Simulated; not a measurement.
All-electron atom: Np3+ in [Rn] 5f2 7s2 (not the ground configuration). All-electron calculation, scalar-relativistic Kohn-Sham, XLYP, spin-polarised, spherical densities, finite nucleus; open shells are filled with parallel spins first (spin-orbit coupling, left out, can overturn this in heavy ions); Fermi nuclear charge, rms radius 5.7436 fm. Program: a radial shooting solver on a logarithmic mesh with Libxc functionals.

Local quantities along the radius. ELF = 1/(1 + alpha^2) is the electron localisation function; alpha = (tau - tau_W)/tau_unif compares the Pauli kinetic energy density with that of the uniform gas (summed over spins); 4 pi r^2 rho is in e/bohr; s = |grad rho|/(2 (3 pi^2)^(1/3) rho^(4/3)) is the reduced gradient; -r V(r) is the screened charge that the Kohn-Sham potential of spin up presents (atomic units). tau is taken from the large components.

r (bohr)    ELF    alpha  4 pi r^2 rho       s  -r V(r)
0.001604  0.999  0.02716         41.78  0.7695    91.98
0.002174  0.999  0.03424         58.65  0.7034    91.60
0.00297   0.998  0.04652         79.77  0.6644    91.07
0.004057  0.995  0.06915         102.7  0.6526    90.36
0.005543  0.987   0.1151         122.9  0.6674    89.42
0.007512  0.956   0.2152         133.9  0.7043    88.23
0.01026   0.824   0.4623         132.1  0.7450    86.65
0.01402   0.508   0.9848         121.7  0.7096    84.62
0.01915   0.335    1.408         120.1  0.4934    82.04
0.02617   0.496    1.008         143.9  0.2939    78.84
0.03547   0.720   0.6229         176.9  0.3185    75.02
0.04845   0.686   0.6773         177.6  0.4434    70.26
0.06619   0.389    1.253         148.5  0.4251    64.62
0.09043   0.470    1.062         157.5  0.2075    58.18
0.1226    0.705   0.6469         175.7  0.3066    51.23
0.1674    0.444    1.119         128.0  0.4579    43.55
0.2287    0.410    1.200         113.0  0.1669    35.68
0.3125    0.716   0.6295         124.4  0.2969    28.11
0.4235    0.470    1.062         71.89  0.5443    21.60
0.5786    0.407    1.208         42.58  0.3315    16.13
0.7904    0.629   0.7675         33.12  0.4491    11.76
1.08      0.395    1.239         17.57  0.5679    8.437
1.463     0.535   0.9325         10.29  0.5853    6.295
1.999     0.425    1.163         4.644  0.9296    4.880
2.731     0.258    1.694         1.744   1.083    4.106
3.731     0.729   0.6093        0.6220   1.806    3.697
5.057     0.955   0.2178       0.09558   4.886    3.536
6.909     0.977   0.1542      0.003069   21.82    3.201

On this mesh the ELF has minima near r = 0.019, 0.077, 0.19, 0.50, 1.1, 2.7 bohr, which separate the shells, and maxima near 0.042 (0.74), 0.12 (0.70), 0.31 (0.72), 0.79 (0.63), 1.7 (0.56).

The calculation behind this took 0.49 s (wall time) on one thread of Arm Neoverse N1. The host was shared with other jobs.
